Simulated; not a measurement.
Input (RI-MP2/def2-TZVPP): A basis named .json is the Basis Set Exchange file of that set.

Input:
```yaml
crystal:
  periodic: [false, false, false]
  atoms:
    - {symbol: Ag, position_ang: [-0.00000000, -0.00000000, -0.66703697]}
    - {symbol: Cl, position_ang: [0.00000000, 0.00000000, 1.84416103]}
basis:
  gaussian:
    orbitals: def2-TZVPP
    fitting: {mean_field: def2-universal-jkfit, correlation: def2-TZVPP-RIFIT.json}
total_charge: -1
magnetization: {spin_polarized: true, initial_magnetization: 1}
correlation: {method: mp2, electrons: outside_noble_gas}
```

End of the output:

```
WARN dft: RAYON_NUM_THREADS=1 ignored (pool sized by the plan → 1); use --threads N
Functional definition: HF
integrals: 0.03 GiB planned
383 factors; integrals over basis functions are off by at most 1.4e0 eV
299 factors; integrals over basis functions are off by at most 1.0e0 eV
mean field: 0.19 GiB planned
mean field evaluation 1: about -16481.3102 eV, gradient 7.5e0 eV
mean field evaluation 2: about -16481.9193 eV, gradient 4.2e0 eV
mean field evaluation 4: about -16482.1373 eV, gradient 8.4e-1 eV
mean field evaluation 8: about -16482.1560 eV, gradient 2.0e-6 eV
mean field evaluation 16: about -16478.1930 eV, gradient 2.3e0 eV
mean field -16482.15595178 eV, -605.7080592214 hartree, gradient 2.0e-6 eV, S^2 0.754249; 3 other end points of the search recorded, 0 dependent functions left out
9 core orbitals not correlated
reference -16482.15595178 eV, -605.7080592214 hartree; 10, 9 occupied and 79, 80 virtual orbitals, 299 factors
second order -16.13734683 eV of doubles, -0.00000000 eV of singles
Total energy: -16498.29329861 eV, -606.3010957790 hartree
```
